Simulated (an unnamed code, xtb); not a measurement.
One start relaxed at several levels (xtb for GFN2-xTB, else the unnamed code in def2-TZVP with def2 ECPs; correlated levels with the program's default frozen cores; the unnamed code runs restricted): SnH4, start shape: trigonal monopyramidal.

```xyz
5

Sn    -0.1012    -0.2145    -0.2257
H      0.4046     0.8577     0.9028
H     -0.1876     0.9897    -1.3310
H     -1.4040    -0.5723     0.6982
H      1.2881    -1.0608    -0.0444
```
Charge 0, spin multiplicity 1.

Bonds are judged by distance (1.2 times the sum of covalent radii, 1.32 for bridging hydrogen, 1.5 where pieces are held stiffly; atoms across a flat four-ring of two O, N, S or halogen bridges, and doubly bridged s-block atoms, are not joined).

```tsv
level	first stationary point	lowering from it (kcal/mol)	final structure	point group	Sn–H bonds (Å)	lowest mode (cm⁻¹)	rough cost (core-s, shared machine)
GFN2-xTB	minimum	0.0	same bonds, tetrahedral	Td	1.638 to 1.639	675	-
HF	minimum	0.0	same bonds, tetrahedral	Td	1.706	758	30
MP2	minimum	0.0	same bonds, tetrahedral	Td	1.685	709	50
CCSD(T)	minimum	0.0	same bonds, tetrahedral	Td	1.697	693	300
```

GFN2-xTB: Another start of this set ends 0.70 kcal/mol lower at this level (H2Sn + H2, closest contact H···H 2.61 Å; Cs).
CCSD(T): Frozen orbitals beyond the core potentials: 4.
